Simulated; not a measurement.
## Redistribution: Sn(CH3)Cl3 + SnH3Cl → SnCl4 + SnH3(CH3)

Gas-phase species: Sn(CH3)Cl3 (methyltin trichloride), singlet; SnH3Cl `[Cl][SnH3]`, singlet; SnCl4 (tin tetrachloride) `[Cl][Sn]([Cl])([Cl])[Cl]`, singlet; SnH3(CH3), singlet. The partners trade CH3 for Cl; both sit on Sn, so the bond types are kept.

Shapes, held fixed at every level: PBE0-D4/def2-TZVP. Programs: an electronic-structure code. Electronic energies: no zero-point or thermal term.

```tsv
level	kind	ΔE (kJ/mol)	less CCSD(T)/def2-TZVPP
PBE-D4/def2-TZVPP	GGA	+36.2	-0.4
r2SCAN-D4/def2-TZVPP	meta-GGA	+38.9	+2.3
r2SCAN0-D4/def2-TZVPP	global hybrid	+40.1	+3.5
MP2/def2-SVP	perturbation theory	+31.6	-5.0
CCSD(T)/def2-SVP	coupled cluster or CI	+31.1	-5.5
CCSD/def2-SVP	coupled cluster or CI	+32.5	-4.1
CCSD(T)/def2-TZVPP	coupled cluster or CI	+36.6	0.0
```

The highest level, CCSD(T)/def2-TZVPP, gives ΔE = +36.6 kJ/mol; the levels span +31.1 to +40.1. The column of differences is taken from that level and isn't an error. No measured value is set beside it here. For atoms past krypton def2 sets carry core potentials with scalar relativity. Outer-core shells of Sn are correlated, in sets that cover them unevenly.

Timing: 23 timed runs behind this (inputs of 5 to 8 atoms) took 0.65 s to 2.9 min of wall time each (median 4.1 s), on 2 to 4 threads of Arm Neoverse V2 or Intel Xeon Platinum 8488C (where recorded). Some hosts were shared with other jobs. The program was a development build.
